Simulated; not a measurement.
Isoelectronic series with 49 electrons, each ion in its NIST ground configuration. Calculated with a radial shooting solver on a logarithmic mesh with Libxc functionals: Dirac Kohn-Sham, PBE, spin-unpolarised, spherical densities, finite nucleus; open shells fill j = l - 1/2 first; Fermi nuclear charge, rms radius of each element as measured or else 0.836 A^(1/3) + 0.57 fm. Total energies (hartree) and mean radii <r> (bohr):

| ion | configuration | E (hartree) | 4d5/2 | 4d3/2 | 4p3/2 |
|---|---|---|---|---|---|
| In | [Kr] 4d10 5s2 5p1 | -5883.07948 | 1.190 | 1.173 | 0.9317 |
| Xe5+ | [Kr] 4d10 5s2 5p1 | -7444.10345 | 0.8708 | 0.8607 | 0.7714 |
| Pr10+ | [Kr] 4d10 5s2 5p1 | -9216.4346 | 0.7027 | 0.6942 | 0.6557 |
| Gd15+ | [Kr] 4d10 4f3 | -11208.4860 | 0.6075 | 0.5992 | 0.5785 |
| Tm20+ | [Kr] 4d10 4f3 | -13430.0603 | 0.5262 | 0.5183 | 0.5112 |
| W25+ | [Kr] 4d10 4f3 | -15889.2813 | 0.4647 | 0.4569 | 0.4575 |
| Au30+ | [Kr] 4d10 4f3 | -18598.4629 | 0.4163 | 0.4086 | 0.4137 |
| Po35+ | [Kr] 4d10 4f3 | -21572.3721 | 0.3772 | 0.3694 | 0.3773 |
| Ac40+ | [Kr] 4d10 4f3 | -24829.3202 | 0.3449 | 0.3369 | 0.3466 |
| Pu45+ | [Kr] 4d10 4f3 | -28391.1602 | 0.3177 | 0.3095 | 0.3203 |
| Es50+ | [Kr] 4d10 4f3 | -32288.2412 | 0.2944 | 0.2860 | 0.2975 |

Cost: 11 timed runs behind this needed 0.12 to 0.14 s of wall time each (median 0.12 s), on one thread (processor not recorded).
